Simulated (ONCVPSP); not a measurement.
**Pseudopotentials across the periodic table**

Generated with ld1.x 7.5 (TM, RRKJ, ultrasoft, PAW), atompaw 4.2 or ONCVPSP 4.0.1. The cutoff is in Ry: for ld1.x and atompaw files where the sum of valence levels is converged to 10 mRy in a Bessel basis, for ONCV files where the hardest occupied wave has 1 mHa per electron of residual kinetic energy. The error is the largest all-electron minus pseudo excitation energy over each file’s own test configurations (ionisations up to +4, promotions, holes and added fractions of an electron), all of which were solved. The labels leave out finer settings (local radius, basis sizes, second energies), which also bear on the numbers. Spin-polarised tests are not counted. The rows are a selection from randomly drawn settings: files with unsolved tests, undetermined cutoffs or missed reference levels are left out.

A true bound ghost makes a file unfit for plane-wave use even where its test errors are small: the radial tests pick states by their node count and pass the ghost by.

```csv
element,potential,cutoff (Ry),largest error (meV),bound ghosts
O,"ONCV, PBE, scalar-relativistic, rc 0.80/1.15 (sp), local smoothed, core correction yes, reference 2s2 2p4, qcut 9.6/13.9, projectors 3/2",106,+173,s
K,"ONCV, PBEsol, scalar-relativistic, rc 2.94/1.46/2.88 (spd), local smoothed, core correction yes, reference 3s2 3p6 4s1, qcut 4.3/6.9/3.6, projectors 2/2/2",22,-267,none
Se,"ONCV, PBE, scalar-relativistic, rc 1.40/1.55/0.55 (spd), local d, core correction yes, reference 3d10 4s2 4p3, qcut 5.2/4.5/20.3, projectors 2/2/0",983,-944,"s, p"
Te,"ONCV, PBE, scalar-relativistic, rc 1.25/1.30/1.20 (spd), local smoothed, core correction yes, reference 4s2 4p6 4d10 5s2 5p4, qcut 9.9/14.5/12.7, projectors 2/2/2",134,-15,none
Pr,"ONCV, PBE, scalar-relativistic, rc 2.85/2.85/3.10 (spd), local p, core correction yes, reference 5s2 5p6 5d1.5 6s1.5, qcut 3.5/5.9/3.9, projectors 3/0/1",11,+351,none
Hg,"ONCV, PBE, fully relativistic, rc 1.75/1.45/1.90 (spd), local smoothed, core correction yes, reference 5p6 5d10 6s2, qcut 3.3/11/9.4, projectors 3/2/2",86,-42,s
```

Fill in the row for Es: ONCV, LDA (Perdew-Zunger), scalar-relativistic, rc 1.95/1.70/2.05/1.10 (spdf), local smoothed, core correction yes, reference 5f11 6s2 6p6 7s2, qcut 6.4/4.2/5.6/11.2, projectors 2/2/1/1.

cutoff 189 Ry, largest error -56 meV, bound ghosts: s.

Fill in the row for Po: ONCV, LDA (Perdew-Wang 92), non-relativistic, rc 2.15/2.00/1.70 (spd), local smoothed, core correction yes, reference 5d10 6s2 6p4, qcut 2.4/3.6/8.1, projectors 1/2/2.

cutoff 53 Ry, largest error +119 meV, bound ghosts: s.

Time and hardware: 8 timed runs behind this took 2.8 to 7.7 s of wall time each (median 4 s), on one thread (processor not recorded).
